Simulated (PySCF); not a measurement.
From results back to the method.

Species: C4H3F3N2S.
SMILES: `c1(C(F)(F)F)csc(n1)N`

The closed-shell ground state was solved 4 times with PySCF (density fitting, gas phase), always in the pcSseg-2 basis (409 functions), with these functionals: B97-2, KT3, PBE0 and wB97X-D. Isolated species at its PBE0-D3(BJ)/def2-TZVP geometry, gas phase.

```csv
row,total energy (Eh),HOMO (eV),LUMO (eV),dipole (D)
P,-961.5588,-6.53,-0.83,4.44
Q,-961.5393,-8.54,0.95,4.46
R,-961.0020,-6.78,-0.80,4.47
S,-972.1772,-5.70,-1.63,4.32
```

Question: Which functional belongs to which row?

Answer: P = B97-2, Q = wB97X-D, R = PBE0, S = KT3. By rising HOMO–LUMO gap: KT3 (GGA) 4.07 eV; B97-2 (global hybrid, 21 % exact exchange) 5.70 eV; PBE0 (global hybrid, 25 % exact exchange) 5.98 eV; wB97X-D (range-separated hybrid) 9.49 eV. Total energies of different functionals aren't bounds to one another; each is stationary for its own functional.

Conformer computed: `[NH2:1][c:2]1[n:3][c:4]([C:5]([F:6])([F:7])[F:8])[cH:9][s:10]1`: N3–C4–C5–F6 60°, H–N1–C2–N3 16°, H–N1–C2–N3 155°.

The pairwise dispersion term of wB97X-D wasn't added to the energies; at a given geometry it leaves orbitals and properties as they are.

Wall times with 13 atoms in the input: B97-2/pcSseg-2 NMR shielding, 49 s; PBE0/pcSseg-2 NMR shielding, 62 s; KT3/pcSseg-2 NMR shielding, 67 s; wB97X-D/pcSseg-2 NMR shielding, 69 s. They ran on 2 threads of AMD EPYC 7B13. Each time covers all that its run computed. The hosts were shared with other jobs, which can slow a run.
